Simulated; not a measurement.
Ge V, 28 electrons, occupied as [Ne] 3s1.5 3p6 3d10 4f0.5 (fractional occupations, a model configuration).

All-electron calculation, non-relativistic Kohn-Sham, Tao-Mo meta-GGA, spin-unpolarised, spherical densities, point nucleus; meta-GGA in the generalised Kohn-Sham scheme. Program: a radial shooting solver on a logarithmic mesh with Libxc functionals.

Energy parts (eV):
total: -56298.930
kinetic: 56266.630
electron-nucleus: -133120.785
Hartree: 22641.614
exchange-correlation: -2086.389

Orbitals (lengths in bohr, moments of r in powers of bohr; r(max) is where P^2 peaks):
[
 {"orbital": "1s", "occ.": "2", "eigenvalue (eV)": "-10881.72", "r(max)": "0.03157"},
 {"orbital": "2s", "occ.": "2", "eigenvalue (eV)": "-1400.215", "r(max)": "0.1792"},
 {"orbital": "2p", "occ.": "6", "eigenvalue (eV)": "-1250.794", "r(max)": "0.1427"},
 {"orbital": "3s", "occ.": "1.5", "eigenvalue (eV)": "-222.9239", "r(max)": "0.5505"},
 {"orbital": "3p", "occ.": "6", "eigenvalue (eV)": "-173.2530", "r(max)": "0.5463"},
 {"orbital": "3d", "occ.": "10", "eigenvalue (eV)": "-87.4822", "r(max)": "0.4996"},
 {"orbital": "4s", "occ.": "0", "eigenvalue (eV)": "-54.8154", "r(max)": "1.562"},
 {"orbital": "4p", "occ.": "0", "eigenvalue (eV)": "-43.7166", "r(max)": "1.749"},
 {"orbital": "4f", "occ.": "0.5", "eigenvalue (eV)": "-18.0512", "r(max)": "3.364"}
]

The highest occupied level is 4f at -18.051 eV. The configuration is held as typed, so some empty levels lie below it. The electron density at the nucleus is 2.242e+04 e/bohr^3. Virial ratio -V/T = 2.00057. The density falls to 0.001 e/bohr^3 at r = 3.62 bohr.

Timing: the run behind this needed 0.09 s on one thread (processor not recorded).
